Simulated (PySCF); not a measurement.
## Spin-rotation constants: `OC(/C=C(\C#CC#C)F)=O`, C₇H₃FO₂

Molfile (atoms numbered from 1):
```
C7H3FO2
     RDKit          3D

 13 12  0  0  0  0  0  0  0  0999 V2000
    1.2933   -2.6859   -3.1864 C   0  0  0  0  0  0  0  0  0  0  0  0
    1.1194   -1.7436   -2.4540 C   0  0  0  0  0  0  0  0  0  0  0  0
    0.9367   -0.6759   -1.6451 C   0  0  0  0  0  0  0  0  0  0  0  0
    0.7384    0.2605   -0.8987 C   0  0  0  0  0  0  0  0  0  0  0  0
    0.5798    1.3894   -0.0882 C   0  0  0  0  0  0  0  0  0  0  0  0
    1.3778    2.4286   -0.3986 F   0  0  0  0  0  0  0  0  0  0  0  0
   -0.2788    1.5130    0.9384 C   0  0  0  0  0  0  0  0  0  0  0  0
   -1.1743    0.4278    1.3333 C   0  0  0  0  0  0  0  0  0  0  0  0
   -1.2546   -0.6579    0.8127 O   0  0  0  0  0  0  0  0  0  0  0  0
   -1.9324    0.7805    2.3854 O   0  0  0  0  0  0  0  0  0  0  0  0
    1.4354   -3.5124   -3.8163 H   0  0  0  0  0  0  0  0  0  0  0  0
   -0.3273    2.4283    1.5055 H   0  0  0  0  0  0  0  0  0  0  0  0
   -2.5176    0.0482    2.6329 H   0  0  0  0  0  0  0  0  0  0  0  0
  1  2  3  0
  2  3  1  0
  3  4  3  0
  4  5  1  0
  5  6  1  0
  5  7  2  0
  7  8  1  0
  8  9  2  0
  8 10  1  0
  1 11  1  0
  7 12  1  0
 10 13  1  0
M  END
```

The calculation used PySCF 2.14.0, GIAO CAM-B3LYP/pcSseg-1 magnetisability, rotational g tensor and spin-rotation constants, non-relativistic, gas phase. Geometry: GFN2-xTB.

(1) Give the nuclear spin-rotation constants along the inertial axes (H = +C I·J) beside the isotropic shieldings.

Answers

(1) Rotational constants 2.0325, 0.7568, 0.5515 GHz. A star marks the isotopologue with that one atom substituted, in its own axes.
```
atom  isotope  Caa (kHz)  Cbb (kHz)  Ccc (kHz)  mean (kHz)  σ (ppm)
  F6      19F      3.584      0.912      0.366       1.621    259.8
 H11       1H     -0.006     -0.070     -0.065      -0.047     29.4
 H12       1H      0.066     -0.026     -0.067      -0.009     25.5
 H13       1H     -0.201      0.055     -0.078      -0.075     25.7
  C1     13C*      0.242      0.223      0.186       0.217     95.0
  C2     13C*      0.099      0.214      0.190       0.168    112.5
  C3     13C*      0.379      0.225      0.187       0.264     81.2
  C4     13C*      0.036      0.214      0.190       0.147    120.6
  C5     13C*      0.741      0.381      0.137       0.420     15.7
  C7     13C*      0.623      0.324      0.090       0.346     65.1
  C8     13C*      0.914      0.330      0.138       0.461     10.7
  O9     17O*     -1.161     -0.403     -0.048      -0.537    -87.1
 O10     17O*     -0.306     -0.236     -0.112      -0.218    124.0
```
For the geometry as given, no vibrational averaging.

Timing: the PySCF run behind this (13 atoms in its input) needed 52 s (wall time) on one thread of Arm Neoverse V2, with a peak memory of 1 GiB. The host was shared with other jobs.
